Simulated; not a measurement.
Sg10+, 96 electrons, occupied as [Rn] 5f10. Calculated with a radial shooting solver on a logarithmic mesh with Libxc functionals: Dirac Kohn-Sham, BLYP, spin-unpolarised, spherical densities, finite nucleus; open shells fill j = l - 1/2 first; Fermi nuclear charge, rms radius 5.97 fm (estimated from 0.836 A^(1/3) + 0.57 fm).

Normalised radial functions P(r) = r R(r) (large component), r in bohr:

r            5d3/2    5f5/2
0.0006368   0.0001   0.0000
0.0008493   0.0001   0.0000
0.001142    0.0003   0.0000
0.001523    0.0005   0.0000
0.002048    0.0009   0.0000
0.002731    0.0016   0.0000
0.003672    0.0031   0.0000
0.004897    0.0059   0.0000
0.006584    0.0114   0.0001
0.008781    0.0218   0.0003
0.01181     0.0422   0.0009
0.01575     0.0785   0.0023
0.02117     0.1435   0.0062
0.02824     0.2445   0.0155
0.03796     0.3891   0.0381
0.05063     0.5420   0.0857
0.06808     0.6257   0.1808
0.0908      0.5000   0.3340
0.1221      0.0577   0.5378
0.1628     -0.5439   0.6942
0.2189     -0.8668   0.6436
0.292      -0.4389   0.2504
0.3925      0.6048  -0.4380
0.5236      1.3939  -1.0532
0.7039      1.3495  -1.2579
0.9388      0.7658  -1.0044
1.262       0.2528  -0.5557
1.684       0.0475  -0.2102
2.263       0.0039  -0.0460
3.019       0.0001  -0.0053
4.059       0.0000  -0.0002

5d3/2: eigenvalue -371.77 eV, 2 radial nodes at r = 0.126, 0.334 bohr, <r> = 0.637 bohr, 90 % of the charge inside 0.919 bohr. 5f5/2: eigenvalue -192.71 eV, 1 radial node at r = 0.328 bohr, <r> = 0.782 bohr, 90 % of the charge inside 1.17 bohr.

Cost: the calculation behind this took 0.25 s (wall time) on one thread (processor not recorded).
